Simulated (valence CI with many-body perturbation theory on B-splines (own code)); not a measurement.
**Rg28+: what each term of the Hamiltonian does**

Computed by configuration interaction combined with many-body perturbation theory (CI+MBPT): five valence electrons over a frozen Dirac-Fock core [Xe] 4f14 5d10, a basis of 7 s, 7 p, 7 d, 7 f, 4 g, 2 h functions for each j, with the one-electron correlation potential Σ1, the two-electron term Σ2, the three-electron term Σ3, Breit, model QED; selected CI, second order for the rest (own B-spline code, finite nucleus).

No measured spectrum was set against this ion. As an estimate, large intervals hold to a few tenths of a per cent, small ones and those within an open d or f shell to about a per cent. Core correlation moves these levels by up to 21000 cm⁻¹, and in measured spectra 5 to 20 % of such shifts remained as error; rates that hang on mixing are uncertain with them. Among the levels kept, up to 480 cm⁻¹ of a level comes from second order outside the variational space, and about a tenth of that is noise between levels of different J, which matters for small intervals. The start configuration was taken from a lighter ion of the sequence.

Each rung adds one term. CI alone is the Dirac-Coulomb CI over the frozen core; QED comes last and gives the full result, which names the levels. Energies are above (5f5/2^4 6s) J=7/2 on the same rung, in cm⁻¹. A blank means that the level has no clear partner on that rung.

Levels are named by their leading jj configuration (3d3/2^4 stands for four electrons in 3d with j = 3/2), which in mixed levels can hold well under half, so a name can repeat and another be missing. Letters in brackets count levels of one name in rising energy.

| Level | CI alone |
| --- | --- |
| (5f5/2^5) J=5/2 | 32536 |
| (5f5/2^4 6s) J=9/2 | 12492 |
| (5f5/2^4 6s) J=3/2 | 24667 |
| (5f5/2^4 6s) J=5/2 | 28803 |
| (5f5/2^3 6s^2) J=9/2 | 6998 |
| (5f5/2^3 5f7/2 6s) J=11/2 [a] | 52229 |
| (5f5/2^4 5f7/2) J=7/2 [a] | 79036 |
| (5f5/2^3 5f7/2 6s) J=9/2 [a] | 54917 |
| (5f5/2^3 6s^2) J=3/2 | 32392 |
| (5f5/2^3 5f7/2 6s) J=1/2 | 60876 |
| (5f5/2^3 5f7/2 6s) J=7/2 [a] | 64066 |
| (5f5/2^3 5f7/2 6s) J=3/2 [a] | 66999 |
| (5f5/2^4 6s) J=1/2 | 69819 |
| (5f5/2^4 5f7/2) J=1/2 | 93416 |
| (5f5/2^3 5f7/2 6s) J=13/2 [a] | 69746 |
| (5f5/2^3 5f7/2 6s) J=5/2 [a] | 70286 |

**Question.** What do these energies become with core correlation, Breit and QED?

**Answer.** (5f5/2^5) J=5/2 8811 (-23725); (5f5/2^4 6s) J=9/2 13325 (+833); (5f5/2^4 6s) J=3/2 24778 (+112); (5f5/2^4 6s) J=5/2 29456 (+653); (5f5/2^3 6s^2) J=9/2 32414 (+25415); (5f5/2^3 5f7/2 6s) J=11/2 [a] 53802 (+1573); (5f5/2^4 5f7/2) J=7/2 [a] 55226 (-23809); (5f5/2^3 5f7/2 6s) J=9/2 [a] 56141 (+1224); (5f5/2^3 6s^2) J=3/2 57171 (+24779); (5f5/2^3 5f7/2 6s) J=1/2 62365 (+1488); (5f5/2^3 5f7/2 6s) J=7/2 [a] 65195 (+1130); (5f5/2^3 5f7/2 6s) J=3/2 [a] 68125 (+1126); (5f5/2^4 6s) J=1/2 69232 (-587); (5f5/2^4 5f7/2) J=1/2 69690 (-23726); (5f5/2^3 5f7/2 6s) J=13/2 [a] 70076 (+330); (5f5/2^3 5f7/2 6s) J=5/2 [a] 71101 (+815).

**Question.** How does the ionisation energy move along the ladder, and which term matters most?

**Answer.** CI alone 748.62, + Σ1 751.86, + Σ2 754.27, + Σ3 753.98, + Breit 753.18, + QED 752.53 eV. The largest step is Σ1, 3.24 eV.

The run behind this took 27 min of wall time on one thread of Arm Neoverse V1. The host was shared with other jobs, which can slow a run.
